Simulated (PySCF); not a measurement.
How PBE and PBE0 compare on the dipole moment of molecules with a metal or metalloid centre.

Values in D, from PySCF. Where two bases are given, the first is that of PBE. PBE0 is a level with its own limits.

```json
[
 {"system": "Si(H)(SiH3) singlet", "basis": "def2-TZVP", "PBE": "0.20", "PBE0": "0.21", "PBE − PBE0": "-0.01"},
 {"system": "Si(Br)2 singlet", "basis": "def2-TZVP", "PBE": "0.75", "PBE0": "0.89", "PBE − PBE0": "-0.14"},
 {"system": "Si(Me)2(SH)2 singlet", "basis": "def2-TZVP", "PBE": "2.21", "PBE0": "2.30", "PBE − PBE0": "-0.09"},
 {"system": "Li(OtBu) singlet", "basis": "def2-TZVP", "PBE": "5.06", "PBE0": "5.25", "PBE − PBE0": "-0.18"},
 {"system": "Si(H)(F) singlet", "basis": "def2-TZVP", "PBE": "0.96", "PBE0": "1.08", "PBE − PBE0": "-0.13"},
 {"system": "Al(H)2(F)(SH2) singlet", "basis": "def2-TZVP", "PBE": "3.47", "PBE0": "3.51", "PBE − PBE0": "-0.04"},
 {"system": "B(H)(SMe)2 singlet", "basis": "def2-TZVP", "PBE": "2.10", "PBE0": "2.26", "PBE − PBE0": "-0.16"},
 {"system": "[SiH3][SiH](Cl)Cl singlet", "basis": "def2-TZVP", "PBE": "1.41", "PBE0": "1.55", "PBE − PBE0": "-0.14"},
 {"system": "Ga(H)(NHMe)2 singlet", "basis": "def2-TZVP", "PBE": "0.87", "PBE0": "0.75", "PBE − PBE0": "0.12"},
 {"system": "Cd(iPr)(SiH3) singlet", "basis": "def2-TZVP", "PBE": "1.97", "PBE0": "2.12", "PBE − PBE0": "-0.16"},
 {"system": "C[N]([GeH3])[Al]([CH3])[CH3] singlet", "basis": "def2-SVP", "PBE": "0.59", "PBE0": "0.61", "PBE − PBE0": "-0.01"},
 {"system": "Te(Et)(iPr) singlet", "basis": "def2-SVP", "PBE": "1.43", "PBE0": "1.50", "PBE − PBE0": "-0.07"},
 {"system": "Te(SMe)(SiH3) singlet", "basis": "def2-TZVP", "PBE": "1.40", "PBE0": "1.48", "PBE − PBE0": "-0.07"},
 {"system": "Si(H)(F)2(Cl) singlet", "basis": "def2-TZVP", "PBE": "1.23", "PBE0": "1.35", "PBE − PBE0": "-0.11"},
 {"system": "Ge(Cl)3(tBu) singlet", "basis": "def2-SVP", "PBE": "3.25", "PBE0": "3.41", "PBE − PBE0": "-0.16"},
 {"system": "Al(OH)2(nBu) singlet", "basis": "def2-SVP", "PBE": "1.29", "PBE0": "1.31", "PBE − PBE0": "-0.02"},
 {"system": "Ga(Br)(Et)2 singlet", "basis": "def2-TZVP", "PBE": "2.66", "PBE0": "2.75", "PBE − PBE0": "-0.09"},
 {"system": "Si(F)2(Br)2 singlet", "basis": "def2-TZVP", "PBE": "0.97", "PBE0": "1.04", "PBE − PBE0": "-0.07"},
 {"system": "Al2(mu-H)2(H)4 singlet", "basis": "def2-TZVP", "PBE": "0.00", "PBE0": "0.00", "PBE − PBE0": "0.00"},
 {"system": "Ga(H)(Me)2 singlet", "basis": "def2-TZVP", "PBE": "0.62", "PBE0": "0.59", "PBE − PBE0": "0.03"},
 {"system": "B(F)3(NH3) singlet", "basis": "def2-TZVP", "PBE": "5.99", "PBE0": "6.12", "PBE − PBE0": "-0.13"},
 {"system": "Sn(Vi)4 singlet", "basis": "def2-SVP", "PBE": "0.07", "PBE0": "0.10", "PBE − PBE0": "-0.03"},
 {"system": "Ge(Cl)2(Vi)2 singlet", "basis": "def2-TZVP", "PBE": "2.82", "PBE0": "2.93", "PBE − PBE0": "-0.10"},
 {"system": "W(F)5(OH) singlet", "basis": "def2-TZVP", "PBE": "3.84", "PBE0": "4.01", "PBE − PBE0": "-0.17"}
]
```

What do these rows say about the size and sign of the difference from PBE0?

The mean difference from PBE0 is -0.08 D (median -0.09) and the mean absolute one 0.09 D (median 0.10); PBE lies above in 2 and below in 22 of 24 cases. It is closest for Al2(mu-H)2(H)4 singlet (0.00), Si(H)(SiH3) singlet (-0.01), C[N]([GeH3])[Al]([CH3])[CH3] singlet (-0.01) and furthest off for Li(OtBu) singlet (-0.18), W(F)5(OH) singlet (-0.17), Ge(Cl)3(tBu) singlet (-0.16).
